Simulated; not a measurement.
Numerical settings for neutral radon, [Rn]. Calculated with a radial shooting solver on a logarithmic mesh with Libxc functionals: Dirac Kohn-Sham, PBE, spin-unpolarised, spherical densities, finite nucleus; Fermi nuclear charge, rms radius 5.6915 fm. The defaults (mesh step 0.008 in ln r, mesh end at 40 bohr or more with all orbitals vanishing there, Anderson mixing 0.5 over 9 steps, residual threshold near 1e-9 with the energy settled to 1e-9 hartree or 1e-11 of itself, here a cap of 57 iterations) give E = -23611.989 hartree and 6p3/2 at -6.791 eV in 14 iterations. Run on one thread of a shared host, so times are rough (Arm Neoverse N1): 0.23 s of CPU time, 0.23 s wall, 14 iterations on 2440 mesh points. Changes against that run (0 stands for a change within the tolerance of the run):

mesh step in ln r 0.12: iterations 4; converged no; E (mhartree) diverged; CPU (s) 0.02
mesh step in ln r 0.012: iterations 14; converged yes; E (mhartree) 0; e(6p3/2) (meV) 0; CPU (s) 0.16
mesh step in ln r 0.003: iterations 15; converged yes; E (mhartree) 0; e(6p3/2) (meV) 0; CPU (s) 0.59
mesh end (bohr) 12: iterations 14; converged yes; E (mhartree) +0.0055; e(6p3/2) (meV) +0.575; CPU (s) 0.21
mesh end (bohr) 5: iterations 14; converged yes; E (mhartree) +122; e(6p3/2) (meV) +2.23e+03; CPU (s) 0.2
residual threshold 1e-13: iterations 25; converged yes; E (mhartree) 0; e(6p3/2) (meV) 0; CPU (s) 0.31
residual threshold 1e-16: iterations 57; converged no; E (mhartree) 0; e(6p3/2) (meV) 0; CPU (s) 0.48
mixing 0.2: iterations 18; converged yes; E (mhartree) 0; e(6p3/2) (meV) 0; CPU (s) 0.28
linear mixing, mixing 0.8: iterations 57; converged no; E (mhartree) 0; e(6p3/2) (meV) 0; CPU (s) 0.74
linear mixing, mixing 0.05: iterations 57; converged no; E (mhartree) +1.11; e(6p3/2) (meV) -222; CPU (s) 0.75
mixing history 2: iterations 20; converged yes; E (mhartree) 0; e(6p3/2) (meV) 0; CPU (s) 0.28
iteration cap 3: iterations 3; converged no; E (mhartree) +16.3; e(6p3/2) (meV) -592; CPU (s) 0.07

Settings that end as converged yet miss the energy by more than 1 mhartree: mesh end (bohr) 5 (+0.122 hartree). A mesh that ends early acts as a hard wall.
